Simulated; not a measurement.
Stepwise reaction of `CN([SiH3])[SiH](O)O` with hydrogen, as a gas-phase model of exchange steps in deposition or etching. ΔE in kJ/mol.

Gas-phase electronic energies from the program, PBE0-D4/def2-TZVP geometries. CCSD(T)/CBS adds triple-zeta CCSD(T) − MP2 to the extrapolated MP2 energy (def2 sets, frozen cores). This one scheme is used for every species. Functionals use def2-TZVPP. B3LYP here is the variant with VWN-RPA as its local correlation; programs differ in this. One conformer a species, not always the lowest.

| step | reaction | PBE-D4 | B3LYP-D4 | ωB97M-V | CCSD(T)/CBS |
| --- | --- | --- | --- | --- | --- |
| 1 | `CN([SiH3])[SiH](O)O` + H₂ → `CN([SiH3])[SiH2]O` + H₂O | 90.9 | 97.5 | 99.0 | 95.4 |

Problem. Give the row of step 2, `CN([SiH3])[SiH2]O` + H₂ → `CN([SiH3])[SiH3]` + H₂O. (Best estimate.)

Solution. Computed: 
| step | reaction | PBE-D4 | B3LYP-D4 | ωB97M-V | CCSD(T)/CBS |
| --- | --- | --- | --- | --- | --- |
| 2 | `CN([SiH3])[SiH2]O` + H₂ → `CN([SiH3])[SiH3]` + H₂O | 82.7 | 87.6 | 88.7 | 85.9 |

Problem. By hand: ΔE of the 2 steps together at CCSD(T)/CBS.

Solution. (95.4) + (85.9) = 181.3 kJ/mol, or 90.7 kJ/mol a step.

In ΔE each step is lower than the one before. All are uphill at CCSD(T)/CBS. PBE-D4 differs from CCSD(T)/CBS by -4.5 to -3.2 kJ/mol a step. Isolated molecules leave out the surface, adducts and barriers. Largest T1 diagnostic: 0.011.

Wall times of runs on species here (2 to 15 atoms): B97M-V/def2-TZVPP single point (3 runs), 0.15 to 7 s each on 2 to 4 threads; PBE0-D4/def2-TZVP relaxation (5 runs), 0.15 s to 1.9 min each on 2 to 4 threads, plus one NVIDIA H100 GPU for 2 of the runs. They ran on AMD EPYC 7R13 or Intel Xeon Platinum 8488C (where recorded). Some hosts and some GPUs were shared, so the times are rough. The program was a development build.
